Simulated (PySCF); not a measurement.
# TDDFT excited states: C4H5F3N2

Species: C₄H₅F₃N₂.
Numbering: `[CH2:1]=[N:2]/[N:3]=[C:4](/[CH3:5])[C:6]([F:7])([F:8])[F:9]` (hydrogens: H10, H11 on C1; H12, H13, H14 on C5)

Method used: TDDFT CAM-B3LYP/def2-SVPD, vertical, gas phase, core orbitals frozen in the response (PySCF 2.14.0, density-fitted response routines). Geometry: GFN2-xTB, one conformer, isolated molecule. Torsions of this conformer, `[CH2:1]=[N:2]/[N:3]=[C:4](/[CH3:5])[C:6]([F:7])([F:8])[F:9]`: C1–N2–N3–C4 106°, N3–C4–C6–F7 -5°.

Question: List the vertical singlet excitations with oscillator strengths and describe the spectrum.

Answer: 

```
state  E (eV)  ν̃ (cm⁻¹)       f  |μ| (D)  main configurations (H = HOMO, L = LUMO)
   S1    4.85      39100   0.019     1.01     H-1→L (42%), H→L (34%), H-1→L+1 (16%)
   S2    5.00      40300  0.0049     0.51       H-1→L (41%), H→L+1 (38%), H→L (18%)
   S3    6.06      48870   0.225     3.13                    H→L+1 (50%), H→L (38%)
   S4    6.57      53020   0.580     4.82                             H-1→L+1 (78%)
   S5    7.36      59330   0.052     1.37                   H→L+2 (76%), H→L+3 (9%)
   S6    7.56      60980  0.0089     0.56              H-1→L+2 (61%), H-1→L+3 (20%)
   S7    7.95      64140   0.017     0.74                               H→L+3 (85%)
   S8    8.22      66330   0.018     0.76              H-1→L+3 (70%), H-1→L+2 (19%)
```

Triplets (Tamm–Dancoff): T1 3.67 eV, H→L (85%); T2 3.92 eV, H-1→L (64%), H-1→L+1 (15%); T3 4.33 eV, H→L+1 (57%), H-1→L (23%), H-1→L+1 (11%).

The lowest singlet lies at 4.85 eV (256 nm, ultraviolet) and is weak; its leading configuration is HOMO-1→LUMO (42%). The strongest level in the table is S4 at 6.57 eV (189 nm, f = 0.580). Löwdin shares by element: HOMO nitrogen 54%, carbon 30% or more (atoms not listed hold the other 17%); LUMO nitrogen 43%, carbon 33% or more (atoms not listed hold the other 24%). Of the 8 states listed, 6 reach f = 0.01 and none stays under 0.0005. Orbital energies (eV): HOMO-3 -12.65, HOMO-2 -12.20, HOMO-1 -8.96, HOMO -8.68, LUMO 0.05, LUMO+1 0.66, LUMO+2 1.40. The listed states span 3.38 eV, and the widest gap between neighbours is 1.06 eV (S2 to S3). The window holds the lowest 8 singlets.

The TDDFT CAM-B3LYP/def2-SVPD run behind this (14 atoms in its input) took 2.3 min on one thread (processor not recorded).
